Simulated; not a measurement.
Q: Predict a relaxed structure of MoO2(NHtBu)2 (C8H20MoN2O2), charge 0, singlet, at PBE-D4/def2-SVP.

A: 
| atom | x (Å) | y (Å) | z (Å) |
| --- | --- | --- | --- |
| Mo1 | -1.334 | 0.810 | 0.776 |
| O2 | -2.392 | -0.427 | 0.237 |
| O3 | -2.077 | 2.045 | 1.694 |
| N4 | -0.542 | 1.709 | -0.765 |
| C5 | -0.352 | 1.361 | -2.188 |
| C6 | -1.560 | 1.880 | -2.996 |
| C7 | 0.944 | 2.036 | -2.675 |
| C8 | -0.235 | -0.162 | -2.343 |
| H9 | -0.384 | 2.715 | -0.612 |
| H10 | -1.438 | 1.672 | -4.079 |
| H11 | -2.493 | 1.394 | -2.648 |
| H12 | -1.676 | 2.977 | -2.869 |
| H13 | 0.882 | 3.140 | -2.571 |
| H14 | 1.128 | 1.811 | -3.746 |
| H15 | 1.815 | 1.681 | -2.088 |
| H16 | -1.136 | -0.675 | -1.951 |
| H17 | 0.652 | -0.545 | -1.798 |
| H18 | -0.122 | -0.431 | -3.412 |
| N19 | 0.032 | 0.040 | 1.938 |
| C20 | 0.561 | -1.320 | 2.168 |
| C21 | 0.410 | -2.165 | 0.894 |
| C22 | 2.052 | -1.196 | 2.537 |
| C23 | -0.222 | -1.973 | 3.327 |
| H24 | 0.330 | 0.677 | 2.690 |
| H25 | 0.781 | -3.194 | 1.072 |
| H26 | -0.651 | -2.229 | 0.580 |
| H27 | 0.996 | -1.728 | 0.061 |
| H28 | 2.619 | -0.713 | 1.716 |
| H29 | 2.496 | -2.194 | 2.729 |
| H30 | 2.186 | -0.587 | 3.456 |
| H31 | -1.294 | -2.066 | 3.062 |
| H32 | -0.147 | -1.358 | 4.248 |
| H33 | 0.172 | -2.984 | 3.558 |
Point group Cs (tolerance 0.1 Å). The metal has 4 neighbours: O 1.71 Å, O 1.71 Å, N 1.95 Å, N 1.95 Å. This is one stationary point.

In the def2 sets Mo takes a core potential; there is no spin–orbit coupling.

Cost: the PBE-D4/def2-SVP relaxation behind this (33 atoms in its input) took 61 s on 4 threads of Intel Xeon Platinum 8488C. The command was `dft run in.yaml --threads 4 --pin off --events-out ev --progress --plain --max-ram 6963MiB`. The host was shared, and the program was a development build.
